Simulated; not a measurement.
Se IV, 31 electrons, occupied as [Ar] 3d9.75 4s2 4p1 5p0.25 (fractional occupations, a model configuration). All-electron calculation, Dirac Kohn-Sham, PBE, spin-unpolarised, spherical densities, point nucleus; open shells are shared between the two j in proportion to 2j + 1. Program: a radial shooting solver on a logarithmic mesh with Libxc functionals.

Normalised radial functions P(r) = r R(r) (large component), r in bohr:

```
   r/bohr * 4p3/2, o 4d3/2, + 5p1/2 (the largest magnitude, 0.818, reaches the edge; | marks zero, & curves that meet)
 0.007245                             &
 0.009662                             &
  0.01289                             &*
  0.01719                             o&
  0.02293                             o+*
  0.03058                             o+ *
  0.04078                             o + *
  0.05439                             o  +  *
  0.07255                             |o  +  *
  0.09676                             | o +   *
   0.1291                             |  o+  *
   0.1735                             | + *o
   0.2314                           *+|      o
   0.3087                    *   +    |        o
   0.4117                *      +     |         o
   0.5491                   *    +    |       o
   0.7323                             *+ o
   0.9768                        o    |       +     *
    1.303                o            |          +            *
    1.738         o                   |       +                  *
    2.318       o                  +  |                    *
    3.116           o  +              |         *
    4.156          +        o         |  *
    5.543                +        o   |*
    7.393                        +   o*
     9.86                            +&
    13.15                             &
```

4p3/2: eigenvalue -38.114 eV, 2 radial nodes at r = 0.209, 0.732 bohr, <r> = 1.85 bohr, 90 % of the charge inside 2.74 bohr. 4d3/2 (empty): eigenvalue -20.838 eV, 1 radial node at r = 0.818 bohr, <r> = 2.60 bohr, 90 % of the charge inside 3.92 bohr. 5p1/2: eigenvalue -15.781 eV, 3 radial nodes at r = 0.204, 0.699, 2.15 bohr, <r> = 4.16 bohr, 90 % of the charge inside 5.92 bohr.

The calculation behind this took 0.14 s (wall time) on one thread (processor not recorded).
